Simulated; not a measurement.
The numbers below are computed, except where a source is named.
All-electron atom: the iron ion Fe4+ in [Ar] 3d4. Code: a radial shooting solver on a logarithmic mesh with Libxc functionals. Model: scalar-relativistic Kohn-Sham, exchange-only r2SCAN, spin-unpolarised, spherical densities, finite nucleus; meta-GGA in the generalised Kohn-Sham scheme; Fermi nuclear charge, rms radius 3.7377 fm.

Normalised radial functions P(r) = r R(r), r in bohr:

```
   r/bohr * 3s, o 3d (the largest magnitude, 1.25, reaches the edge; | marks zero, & curves that meet)
 0.004449                             o  *
 0.004976                             o  *
  0.00561                             o  *
 0.006326                             o   *
 0.007132                             o   *
 0.008042                             o   *
 0.008995                             o    *
  0.01014                             o    *
  0.01143                             o     *
  0.01289                             o     *
  0.01442                             o      *
  0.01626                             o      *
  0.01833                             o      *
  0.02067                             o       *
   0.0233                             o       *
  0.02607                             o       *
  0.02939                             o       *
  0.03314                             o       *
  0.03736                             o       *
  0.04212                             o      *
  0.04712                             o     *
  0.05312                             o    *
   0.0599                             |o  *
  0.06753                             |o*
  0.07614                             *o
  0.08517                           * |o
  0.09603                        *    | o
   0.1083                      *      | o
   0.1221                   *         |  o
   0.1376                 *           |  o
    0.154                *            |   o
   0.1736               *             |    o
   0.1957               *             |      o
   0.2207                *            |       o
   0.2488                   *         |         o
   0.2783                      *      |           o
   0.3138                           * |            o
   0.3538                             |   *          o
   0.3989                             |         *      o
   0.4497                             |               *  o
    0.503                             |                   o*
   0.5672                             |                    o  *
   0.6395                             |                     o    *
    0.721                             |                     o    *
   0.8064                             |                     o   *
   0.9093                             |                   o  *
    1.025                             |                  &
    1.156                             |              * o
    1.303                             |          *  o
    1.458                             |       *   o
    1.644                             |    *    o
    1.853                             |  *   o
    2.089                             | *  o
    2.356                             |*  o
    2.635                             * o
    2.971                             *o
     3.35                             *o
```

3s: eigenvalue -155.06 eV, 2 radial nodes at r = 0.0762, 0.327 bohr, <r> = 0.795 bohr, 90 % of the charge inside 1.18 bohr. 3d: eigenvalue -61.827 eV, 0 radial nodes, <r> = 0.923 bohr, 90 % of the charge inside 1.52 bohr.

Timing: the run behind this needed 0.06 s (wall time) on one thread (processor not recorded).
